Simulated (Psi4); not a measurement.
Someone meant to run WB97X/STO-3G in Psi4 on isotetrasilane (H$_{10}$Si$_{4}$), singlet, geometry from GFN2-xTB.

Here is a job for Psi4.
```
memory 2 GB

molecule {
0 1
Si   -0.01394313    2.09614472   -0.79913652
Si    0.04558500    0.14517732    0.46898895
Si    1.91744944   -1.16426879    0.02240857
Si   -1.94350764   -1.05927062    0.36518505
H     1.20137455    2.90488590   -0.67825699
H    -0.16176468    1.78520261   -2.22362805
H    -1.12917524    2.98053605   -0.45309522
H     0.18280575    0.58219256    1.88074744
H     3.18280585   -0.44523778    0.18824825
H     1.89596136   -1.64599453   -1.36149566
H     2.00972012   -2.35449961    0.87123596
H    -1.95871071   -2.23300110    1.24140469
H    -3.12199303   -0.26661890
H    -2.17919530   -1.55642221   -0.99312418
}

set {
  basis sto-3g
}

energy('wb97x')
print_variables()
```

The log (banner, timings and long lists left out):

```
Traceback (most recent call last):
  File "psi4", line 375, in <module>
  File "<string>", line 15, in <module>
  File "site-packages/psi4/driver/molutil.py", line 285, in geometry
  File "site-packages/qcelemental/molparse/from_string.py", line 263, in from_string
  File "site-packages/qcelemental/molparse/from_string.py", line 237, in from_string
  File "site-packages/qcelemental/molparse/from_string.py", line 218, in parse_as_psi4_ish

qcelemental.exceptions.MoleculeFormatError: Unprocessable Molecule remnants under [psi4, xyz, xyz+, psi4+]:
H    -3.12199303   -0.26661890

Printing out the relevant lines from the Psithon --> Python processed input file:
    from psi4.driver.wrapper_database import database, db, DB_RGT, DB_RXN
    from psi4.driver.wrapper_autofrag import auto_fragments
    psi4_io = core.IOManager.shared_object()
    core.set_memory_bytes(2000000000)

--> geometry("""
    0 1
    Si   -0.01394313    2.09614472   -0.79913652
    Si    0.04558500    0.14517732    0.46898895
    Si    1.91744944   -1.16426879    0.02240857
    Si   -1.94350764   -1.05927062    0.36518505

!------------------------------------------------------------------!
!                                                                  !
!  Unprocessable Molecule remnants under [psi4, xyz, xyz+, psi4+]: !
! H    -3.12199303   -0.26661890                                   !
!                                                                  !
!------------------------------------------------------------------!
```

Task: What went wrong, and how is it mended?

Result: The z coordinate of atom 13 was lost. The program stops before any SCF cycle: `qcelemental.exceptions.MoleculeFormatError: Unprocessable Molecule remnants under [psi4, xyz, xyz+, psi4+]:`. Mend: give three coordinates.
```diff
-H    -3.12199303   -0.26661890
+H    -3.12199303   -0.26661890    0.72371910
```
The mended run converges to -1150.56045 Eh.
